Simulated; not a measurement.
All-electron atom: the berkelium ion Bk14+ in [Hg] 5f2 7p1 (not the ground configuration).

Method: Dirac Kohn-Sham, BLYP, spin-unpolarised, spherical densities, finite nucleus; open shells fill j = l - 1/2 first; Fermi nuclear charge, rms radius 5.82 fm (estimated from 0.836 A^(1/3) + 0.57 fm); computed with a radial shooting solver on a logarithmic mesh with Libxc functionals.

Energy parts (eV):
total: -874652.54
kinetic: 1103330.22
electron-nucleus: -2265103.19
Hartree: 301260.40
exchange-correlation: -14139.98

Orbitals (lengths in bohr, moments of r in powers of bohr):
\begin{tabular}{lrrrr}
orbital & occ. & eigenvalue (eV) & <r^2> & small-component weight \\ \hline
1s1/2 & 2 & -131977.4 & 0.0002249 & 1.44e-01 \\
2s1/2 & 2 & -25374.84 & 0.003282 & 3.44e-02 \\
2p1/2 & 2 & -24556.15 & 0.002229 & 3.46e-02 \\
2p3/2 & 4 & -19559.05 & 0.003388 & 2.86e-02 \\
3s1/2 & 2 & -6712.569 & 0.02127 & 1.19e-02 \\
3p1/2 & 2 & -6331.447 & 0.01897 & 1.19e-02 \\
3p3/2 & 4 & -5163.972 & 0.02502 & 1.01e-02 \\
3d3/2 & 4 & -4558.901 & 0.01864 & 9.99e-03 \\
3d5/2 & 6 & -4329.492 & 0.02024 & 9.56e-03 \\
4s1/2 & 2 & -1956.648 & 0.09738 & 4.41e-03 \\
4p1/2 & 2 & -1780.577 & 0.09633 & 4.32e-03 \\
4p3/2 & 4 & -1467.391 & 0.1225 & 3.63e-03 \\
4d3/2 & 4 & -1187.303 & 0.1201 & 3.42e-03 \\
4d5/2 & 6 & -1130.737 & 0.1281 & 3.26e-03 \\
4f5/2 & 6 & -762.1830 & 0.1176 & 2.92e-03 \\
4f7/2 & 8 & -746.7390 & 0.1214 & 2.86e-03 \\
5s1/2 & 2 & -642.1826 & 0.3973 & 1.53e-03 \\
5p1/2 & 2 & -570.0545 & 0.4229 & 1.43e-03 \\
5p3/2 & 4 & -488.4286 & 0.5292 & 1.20e-03 \\
5d3/2 & 4 & -380.4091 & 0.6206 & 1.02e-03 \\
5d5/2 & 6 & -367.4744 & 0.6578 & 9.68e-04 \\
5f5/2 & 2 & -242.8428 & 0.9269 & 6.82e-04 \\
5f7/2 & 0 & -240.2812 & 0.9494 & 6.67e-04 \\
6s1/2 & 2 & -277.0523 & 1.457 & 5.38e-04 \\
6p1/2 & 0 & -249.5912 & 1.619 & 4.93e-04 \\
6p3/2 & 0 & -225.9559 & 1.948 & 4.29e-04 \\
6d3/2 & 0 & -185.4668 & 2.436 & 3.60e-04 \\
6d5/2 & 0 & -181.6522 & 2.542 & 3.49e-04 \\
6f5/2 & 0 & -135.9346 & 3.706 & 2.68e-04 \\
6f7/2 & 0 & -135.0734 & 3.760 & 2.65e-04 \\
7s1/2 & 0 & -156.3359 & 4.161 & 2.57e-04 \\
7p1/2 & 1 & -143.8435 & 4.625 & 2.40e-04 \\
7p3/2 & 0 & -133.7357 & 5.333 & 2.19e-04 \\
\end{tabular}

The highest occupied level is 7p1/2 at -143.84 eV. The configuration is held as typed, so some empty levels lie below it. Summed over all electrons, <r^2> = 23.78 bohr^2, which gives a Langevin (diamagnetic) susceptibility term of -18.8 x 10^-6 cm^3/mol. The electron density at the nucleus is 9.459e+06 e/bohr^3.

Time and hardware: the run behind this took 0.22 s on one thread (processor not recorded).
